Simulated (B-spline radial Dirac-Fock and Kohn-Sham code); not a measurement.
Magnetic form factor of the 4f shell of U³⁷⁺

System: the U³⁷⁺ ion in the configuration [Kr] 4d10 4f9.

Input of the calculation (task.json; shells as n, l, electrons):

```json
{"items": [{
  "Z": 92,
  "q": 37,
  "cfg": [[1, 0, 2], [2, 0, 2], [2, 1, 6], [3, 0, 2], [3, 1, 6], [3, 2, 10], [4, 0, 2], [4, 1, 6], [4, 2, 10], [4, 3, 9]],
  "A": 238,
  "rrms": 5.8571,
  "do": ["scatter"],
  "s": [0.0, 0.05, 0.1, 0.15, 0.2, 0.25, 0.3, 0.35, 0.4, 0.45, 0.5, 0.6, 0.7, 0.8, 0.9, 1.0, 1.1, 1.2, 1.4, 1.6, 1.8, 2.0, 2.5, 3.0, 3.5, 4.0, 5.0, 6.0],
  "pz": [0, 0.1, 0.14, 0.2, 0.28, 0.4, 0.57, 0.81, 1.1, 1.6, 2.3, 3.2, 4.6, 6.5, 9.2, 13.0, 18.0, 26.0, 37.0, 52.0, 74.0],
  "hv_scatter": [1000, 5000, 8047.8, 17479.3, 30000, 100000, 200000, 500000]
}]}
```

Run with: `python xray_run.py task.json out`

Method: configuration-average Dirac-Fock orbitals. Computed with a radial B-spline solver. ⟨j_K⟩ is the integral of the 4f radial density with the spherical Bessel function j_K(4πsr), s = sin θ/λ.

Hund's rules give S = 5/2, L = 5, J = 15/2 for 4f9, so g = 1.333, and the dipole approximation is F = ⟨j0⟩ + C₂⟨j2⟩ with C₂ = (2 − g)/g = 0.500.

| s (Å⁻¹) | ⟨j0⟩ | ⟨j2⟩ | ⟨j4⟩ | ⟨j6⟩ | F (dipole) |
| --- | --- | --- | --- | --- | --- |
| 0 | 1.0000 | 0.0000 | 0.0000 | 0.0000 | 1.0000 |
| 0.05 | 0.9978 | 0.0009 | 0.0000 | 0.0000 | 0.9983 |
| 0.1 | 0.9913 | 0.0035 | 0.0000 | 0.0000 | 0.9931 |
| 0.15 | 0.9806 | 0.0077 | 0.0000 | 0.0000 | 0.9845 |
| 0.2 | 0.9658 | 0.0136 | 0.0001 | 0.0000 | 0.9726 |
| 0.25 | 0.9471 | 0.0209 | 0.0002 | 0.0000 | 0.9575 |
| 0.3 | 0.9246 | 0.0297 | 0.0004 | 0.0000 | 0.9395 |
| 0.35 | 0.8988 | 0.0396 | 0.0007 | 0.0000 | 0.9186 |
| 0.4 | 0.8698 | 0.0506 | 0.0011 | 0.0000 | 0.8951 |
| 0.45 | 0.8381 | 0.0624 | 0.0017 | 0.0000 | 0.8693 |
| 0.5 | 0.8040 | 0.0749 | 0.0025 | 0.0001 | 0.8414 |
| 0.6 | 0.7300 | 0.1011 | 0.0050 | 0.0002 | 0.7805 |
| 0.7 | 0.6508 | 0.1275 | 0.0086 | 0.0004 | 0.7146 |
| 0.8 | 0.5695 | 0.1528 | 0.0135 | 0.0008 | 0.6458 |
| 0.9 | 0.4887 | 0.1755 | 0.0197 | 0.0014 | 0.5764 |
| 1 | 0.4107 | 0.1949 | 0.0272 | 0.0024 | 0.5082 |
| 1.1 | 0.3375 | 0.2101 | 0.0357 | 0.0038 | 0.4426 |
| 1.2 | 0.2705 | 0.2209 | 0.0450 | 0.0056 | 0.3809 |
| 1.4 | 0.1578 | 0.2289 | 0.0646 | 0.0109 | 0.2722 |
| 1.6 | 0.0748 | 0.2212 | 0.0834 | 0.0183 | 0.1854 |

Radial moments of the shell: ⟨r²⟩ = 0.1180, ⟨r⁴⟩ = 0.02266, ⟨r⁶⟩ = 0.006471 in powers of bohr.
